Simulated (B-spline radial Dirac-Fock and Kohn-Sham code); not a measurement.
**Form factor and incoherent scattering function of Er³⁺**

System: erbium as Er³⁺, [Xe] 4f10 6s1 (an excited configuration).

Calculated with a radial finite-basis atomic code, using configuration-average Dirac-Fock orbitals. f₀ is the Fourier transform of the spherical electron density, S the Waller-Hartree incoherent function, and s = sin θ/λ.

| s (Å⁻¹) | f₀ | S |
| --- | --- | --- |
| 0 | 65.000 | 0.000 |
| 0.05 | 64.280 | 0.860 |
| 0.1 | 62.323 | 2.870 |
| 0.15 | 59.576 | 5.214 |
| 0.2 | 56.444 | 7.591 |
| 0.25 | 53.184 | 9.909 |
| 0.3 | 49.943 | 12.120 |
| 0.35 | 46.821 | 14.227 |
| 0.4 | 43.888 | 16.232 |
| 0.45 | 41.178 | 18.113 |
| 0.5 | 38.696 | 19.852 |
| 0.6 | 34.351 | 22.927 |
| 0.7 | 30.677 | 25.618 |
| 0.8 | 27.539 | 28.072 |
| 0.9 | 24.870 | 30.346 |
| 1 | 22.631 | 32.467 |
| 1.1 | 20.780 | 34.456 |
| 1.2 | 19.265 | 36.326 |
| 1.4 | 16.993 | 39.707 |
| 1.6 | 15.331 | 42.571 |
| 1.8 | 13.933 | 44.928 |
| 2 | 12.630 | 46.861 |
| 2.5 | 9.641 | 50.479 |
| 3 | 7.384 | 53.101 |
| 3.5 | 5.984 | 55.129 |
| 4 | 5.172 | 56.741 |
| 5 | 4.213 | 59.104 |
| 6 | 3.412 | 60.696 |

f₀ starts at the number of electrons, 65, and has fallen to half at s ≈ 0.65 Å⁻¹. The sum of ⟨r²⟩ over the electrons is 40.15 bohr².
